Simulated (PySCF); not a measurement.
Write Cartesian coordinates for InChI=1S/C6H9Br/c1-5-3-4-6(5,2)7/h3-5H,1-2H3/t5-,6+/m1/s1 as optimised with PBE0-D3(BJ)/def2-SVP.

```
atom  x, y, z in Å
C1    -1.341    1.317    0.963
C2    -0.284    0.972   -0.065
C3    -0.741    0.714   -1.486
C4    -0.304   -0.553   -1.522
C5     0.285   -0.495   -0.141
C6     1.784   -0.641   -0.007
Br7   -0.567   -1.778    1.097
H8    -0.936    1.253    1.984
H9    -2.201    0.635    0.897
H10   -1.701    2.345    0.803
H11    0.547    1.698    0.003
H12   -1.240    1.356   -2.216
H13   -0.307   -1.349   -2.270
H14    2.106   -1.662   -0.259
H15    2.109   -0.419    1.020
H16    2.279    0.062   -0.696
```

Orientation and origin are arbitrary. Atoms count from 1 in this order. The 4-membered ring C2–C3–C4–C5 has internal angles of 84.5° to 95.1° (sum 360°, against 360° for a flat polygon); it is almost planar, 0.02 Å rms from its mean plane, widest ring torsion 3°. Of the pairs four or more bonds apart, Br7···H9 is among the closest relative to their van der Waals radii: 2.92 Å, 96 % of the sum of Bondi's values. The 6 C–C bonds span 1.340 Å (C3=C4, drawn double) to 1.575 Å (C2–C5, drawn single), a spread of 0.235 Å.

Bonds between heavy atoms (Å): C1–C2 1.514, C2–C3 1.515, C3=C4 1.340, C4–C5 1.502, C5–C6 1.512, C5–Br7 1.976, C2–C5 1.575.

Theory: PySCF 2.14.0, PBE0-D3(BJ)/def2-SVP geometry optimisation, gas phase.

Point group: C1 (no symmetry element, even within 0.4 Å). No PBE0-D3(BJ)/def2-SVP frequencies stand behind this structure, so it isn't proved a minimum.

Time and hardware: the PBE0-D3(BJ)/def2-SVP geometry optimisation behind this (16 atoms in its input) took 49 s on one thread (processor not recorded).
